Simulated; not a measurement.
Results of a calculation; reference values are marked as such.
Species: Yb3+. Configuration: [Xe] 4f13 (the NIST ground configuration).

Code: a radial shooting solver on a logarithmic mesh with Libxc functionals. Model: scalar-relativistic Kohn-Sham, LDA (Slater exchange, VWN5 correlation), spin-polarised, spherical densities, finite nucleus; open shells are filled with parallel spins first (spin-orbit coupling, left out, can overturn this in heavy ions); Fermi nuclear charge, rms radius 5.3108 fm.

Energy parts (eV):
part                      energy
total                 -382261.71
kinetic                416369.70
electron-nucleus      -938869.19
Hartree                147941.05
exchange-correlation    -7703.28

Orbitals (lengths in bohr, moments of r in powers of bohr):
| orbital | occ. | eigenvalue (eV) | <r^4> |
|---|---|---|---|
| 1s up | 1 | -61206.83 | 7.575e-07 |
| 1s down | 1 | -61206.83 | 7.575e-07 |
| 2s up | 1 | -10399.98 | 0.0001164 |
| 2s down | 1 | -10399.96 | 0.0001164 |
| 2p up | 3 | -9175.567 | 0.00008928 |
| 2p down | 3 | -9175.549 | 0.00008927 |
| 3s up | 1 | -2370.683 | 0.004361 |
| 3s down | 1 | -2370.197 | 0.004359 |
| 3p up | 3 | -2001.444 | 0.004625 |
| 3p down | 3 | -2000.959 | 0.004622 |
| 3d up | 5 | -1550.343 | 0.003603 |
| 3d down | 5 | -1549.966 | 0.003601 |
| 4s up | 1 | -493.6756 | 0.1052 |
| 4s down | 1 | -492.7378 | 0.1053 |
| 4p up | 3 | -372.2538 | 0.1397 |
| 4p down | 3 | -371.3364 | 0.1399 |
| 4d up | 5 | -212.2407 | 0.2148 |
| 4d down | 5 | -211.3500 | 0.2153 |
| 4f up | 7 | -36.7507 | 1.322 |
| 4f down | 6 | -35.9587 | 1.377 |
| 5s up | 1 | -86.2670 | 3.687 |
| 5s down | 1 | -85.8625 | 3.716 |
| 5p up | 3 | -57.5462 | 7.308 |
| 5p down | 3 | -57.2518 | 7.386 |
| 5d up | 0 | -25.3567 | 37.36 |
| 5d down | 0 | -25.2359 | 37.94 |
| 6s up | 0 | -24.2458 | 117.9 |
| 6s down | 0 | -24.1923 | 118.7 |

The highest occupied level is 4f down at -35.959 eV. Spin moment in Bohr magnetons: 1. The spin density at the nucleus is -0.066 e/bohr^3 (1s 0.001, 2s -0.401, 3s -3.466, 4s 0.925, 5s 2.875). The electron density at the nucleus is 1.081e+06 e/bohr^3 (large components only). The density falls to 0.001 e/bohr^3 at r = 3.07 bohr. For comparison, the ionisation energy in NIST's Atomic Spectra Database is 43.61 eV (semi-empirical). In exact Kohn-Sham theory the highest level is minus the ionisation energy, but local and semilocal functionals leave it too shallow, through self-interaction and a potential that decays too fast; potentials with the right tail come closer.

Run time: the run behind this needed 0.4 s (wall time) on one thread (processor not recorded).
